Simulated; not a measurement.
Values are calculated unless marked as measured or tabulated.
Q: Ionisation of neutral einsteinium, [Rn] 5f11 7s2, to Es+, [Rn] 5f11 7s1, under several functionals. Dirac Kohn-Sham, spin-unpolarised, spherical densities, point nucleus; open shells fill j = l - 1/2 first; a radial shooting solver on a logarithmic mesh with Libxc functionals. The NIST Atomic Spectra Database gives 6.368 eV (measured). Rank these functionals by the error of their Delta-SCF ionisation energy: B86b exchange with PBE correlation; Wu-Cohen GGA; SOGGA; OLYP; revPBE; LDA (Slater exchange, Perdew-Zunger correlation); exchange-only LDA; LDA (Slater exchange, Perdew-Wang correlation); exchange-only B88; exchange-only PBE.

A: From best to worst: OLYP 6.283 eV (-0.085); revPBE 6.574 eV (+0.206); SOGGA 6.581 eV (+0.212); exchange-only PBE 6.119 eV (-0.249); exchange-only B88 6.087 eV (-0.282); Wu-Cohen GGA 6.682 eV (+0.314); exchange-only LDA 6.035 eV (-0.333); B86b exchange with PBE correlation 6.708 eV (+0.339); LDA (Slater exchange, Perdew-Wang correlation) 6.943 eV (+0.575); LDA (Slater exchange, Perdew-Zunger correlation) 6.949 eV (+0.581). Spin polarisation and multiplet splitting are left out, so open shells lie too high by an amount that depends on their filling.

Beside tabulated values, note that spin-unpolarised runs miss the spin-polarisation part of the exchange energy of open shells.

Cost: 20 timed runs behind this took 0.24 to 0.31 s of wall time each (median 0.26 s), on one thread of Intel Xeon Platinum 8488C. The hosts were shared with other jobs, which can slow a run.
